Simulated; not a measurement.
Cm, configuration [Rn] 5f7 6d1 7s2 (the NIST ground configuration). All-electron calculation, Dirac Kohn-Sham, PBE, spin-unpolarised, spherical densities, finite nucleus; open shells fill j = l - 1/2 first; Fermi nuclear charge, rms radius 5.8153 fm. Program: a radial shooting solver on a logarithmic mesh with Libxc functionals.

Unscreened Slater integrals over Kohn-Sham orbitals (hartree). Large and small components are both included. Empty in this configuration: 6d5/2.

F0(6d3/2,6d3/2): 0.29703
F2(6d3/2,6d3/2): 0.14781
F0(6d3/2,7s1/2): 0.25605
G2(6d3/2,7s1/2): 0.10112
F0(6d3/2,5f7/2): 0.38284
F2(6d3/2,5f7/2): 0.11633
G3(6d3/2,5f7/2): 0.051586
G5(6d3/2,5f7/2): 0.038024
F0(6d3/2,5f5/2): 0.38459
F2(6d3/2,5f5/2): 0.11339
G1(6d3/2,5f5/2): 0.066782
G3(6d3/2,5f5/2): 0.048059
F0(6d3/2,6d5/2): 0.28344
F2(6d3/2,6d5/2): 0.13973
G2(6d3/2,6d5/2): 0.13927
G4(6d3/2,6d5/2): 0.089550
F0(7s1/2,7s1/2): 0.23420
F0(7s1/2,5f7/2): 0.29779
G3(7s1/2,5f7/2): 0.017248
F0(7s1/2,5f5/2): 0.29862
G3(7s1/2,5f5/2): 0.015910
F0(7s1/2,6d5/2): 0.24786
G2(7s1/2,6d5/2): 0.10559
F0(5f7/2,5f7/2): 0.72680
F2(5f7/2,5f7/2): 0.35494
F4(5f7/2,5f7/2): 0.22982
F6(5f7/2,5f7/2): 0.16805
F0(5f7/2,5f5/2): 0.73842
F2(5f7/2,5f5/2): 0.36123
F4(5f7/2,5f5/2): 0.23412
G2(5f7/2,5f5/2): 0.36074
G4(5f7/2,5f5/2): 0.23386
G6(5f7/2,5f5/2): 0.17111
F0(5f7/2,6d5/2): 0.35530
F2(5f7/2,6d5/2): 0.099954
F4(5f7/2,6d5/2): 0.050719
G1(5f7/2,6d5/2): 0.058442
G3(5f7/2,6d5/2): 0.041722
G5(5f7/2,6d5/2): 0.030842
F0(5f5/2,5f5/2): 0.75052
F2(5f5/2,5f5/2): 0.36810
F4(5f5/2,5f5/2): 0.23887
F0(5f5/2,6d5/2): 0.35672
F2(5f5/2,6d5/2): 0.097153
F4(5f5/2,6d5/2): 0.048522
G1(5f5/2,6d5/2): 0.052993
G3(5f5/2,6d5/2): 0.038619
G5(5f5/2,6d5/2): 0.028753
F0(6d5/2,6d5/2): 0.27145
F2(6d5/2,6d5/2): 0.13358
F4(6d5/2,6d5/2): 0.085630

The calculation behind this took 0.2 s of wall time on one thread (processor not recorded).
